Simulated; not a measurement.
Results of a calculation; reference values are marked as such.
Es4+, configuration [Rn] 5f9. Level of theory: Dirac Kohn-Sham, BLYP, spin-unpolarised, spherical densities, point nucleus; open shells are shared between the two j in proportion to 2j + 1 (a radial shooting solver on a logarithmic mesh with Libxc functionals).

Radial electron density D(r) = 4 pi r^2 rho(r):

r (bohr)   D(r) (e/bohr)
0.0005062          15.26
0.0005846          18.33
0.0006805          22.18
0.0007859          26.50
0.0009077          31.55
0.001048           37.42
0.00122            44.59
0.001409           52.38
0.001628           61.17
0.00188            70.95
0.002188           82.28
0.002527           93.80
0.002919           105.8
0.003398           118.7
0.003924           130.5
0.004532           141.3
0.005234           150.3
0.006093           157.2
0.007037           160.6
0.008126           160.6
0.009385           157.5
0.01093            151.7
0.01262            145.4
0.01457            140.5
0.01683            139.3
0.01959            144.2
0.02263            154.8
0.02613            169.4
0.03042            184.8
0.03513            194.0
0.04057            193.9
0.04686            184.2
0.05455            169.3
0.063              159.6
0.07276            161.6
0.08403            174.8
0.09782            189.9
0.113              191.1
0.1305             173.5
0.1519             144.4
0.1754             126.0
0.2026             127.3
0.234              139.5
0.2724             142.4
0.3145             123.7
0.3633             92.21
0.4195             65.41
0.4884             52.46
0.564              50.02
0.6514             47.53
0.7523             40.88
0.8758             31.71
1.011              24.22
1.168              18.59
1.36               13.72
1.57               9.471
1.814              5.754
2.095              2.981
2.438              1.222
2.816             0.4252
3.252             0.1172
3.756            0.02443
4.373           0.003265
5.05           0.0003346

D(r) has 4 maxima, at r = 0.00756, 0.0378, 0.106, 0.258 bohr, and minima at 0.0162, 0.0661, 0.187 bohr, inside which lie 2.11, 10.76, 30.34 electrons.

The calculation behind this took 0.29 s (wall time) on one thread (processor not recorded).
